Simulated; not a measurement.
**A series of barriers**

Four-centre ligand exchange: in every member these bonds form or tighten: H–H, O–Si; these break or loosen: H–O, H–Si. Only the spectator groups change.

Gas-phase electronic energies, without zero-point energy, by CCSD(T) at an estimated basis limit (MP2 extrapolated from triple and quadruple zeta, plus CCSD(T) − MP2 in triple zeta); the program, def2-TZVPP and QZVPP, frozen cores, on PBE0-D4/def2-TZVP structures. Extrapolation: Hartree–Fock as exp(−7.88 √X), correlation as X^−2.97. All energies, in kJ/mol, count from the separated reactants, without counterpoise correction; the start and end structures are the complexes reached by relaxing down from the saddle, and deeper ones may exist. Brackets give SMILES, or, where every atom is bracketed, only which atoms are joined. Steps whose reference was doubtful or whose search ended elsewhere are left out.

| reactants | products | start structure | saddle | end structure |
| --- | --- | --- | --- | --- |
| SiH₂Cl₂ ([Cl][SiH2][Cl]) + SiH₄O ([OH][SiH3]) | Si₂H₄Cl₂O ([SiH3][O][SiH]([Cl])[Cl]) + H₂ | -15.8 | 137.1 | -115.3 |
| SiH₂Cl₂ ([Cl][SiH2][Cl]) + CH₄O ([CH3][OH]) | CH₄Cl₂OSi ([CH3][O][SiH]([Cl])[Cl]) + H₂ | -21.1 | 128.8 | -95.7 |
| SiNH₅ ([NH2][SiH3]) + SiH₄O ([OH][SiH3]) | Si₂NH₇O ([NH2][SiH2][O][SiH3]) + H₂ | -8.6 | ? | -114.9 |
| Si₂H₆ ([SiH3][SiH3]) + SiH₄O ([OH][SiH3]) | Si₃H₈O ([SiH3][O][SiH2][SiH3]) + H₂ | -9.1 | 153.8 | -80.9 |
| Si₃H₈O₄ ([OH][Si]([OH])([O][SiH3])[O][SiH3]) + SiH₄ | Si₄H₁₀O₄ ([OH][Si]([O][SiH3])([O][SiH3])[O][SiH3]) + H₂ | -12.4 | 157.7 | -86.7 |

Question: Fit a straight line of the saddle against the end structure to the 4 complete rows, and use it to predict the missing value.

Answer: Means: x̄ = -94.6, ȳ = 144.3. Σ(x − x̄)(y − ȳ) = 402.1 and Σ(x − x̄)² = 679.8, so the slope is 0.592 (correlation 0.65, a loose relation). For x = -114.9: y = 144.3 + 0.592 × (-114.9 − (-94.6)) = 132.3 kJ/mol. The calculation gives 123.9 kJ/mol, so the line misses by 8.4 kJ/mol.

Above its own start structure that saddle lies 132.5 kJ/mol.

No T1 diagnostic of these runs exceeds 0.014.

For scale, one of the runs: CCSD(T)/def2-TZVPP, 460 basis functions, launched by `dft run in.yaml --threads 4 --pin off --events-out ev --progress --plain --max-ram 46080MiB --backend cuda --devices 0, --max-vram 37GiB`. Time: 23 s of wall clock on 4 CPU threads of an AMD EPYC 7R13 and a share of one NVIDIA H100; the host was shared. Peak host memory: 1.2 GiB.
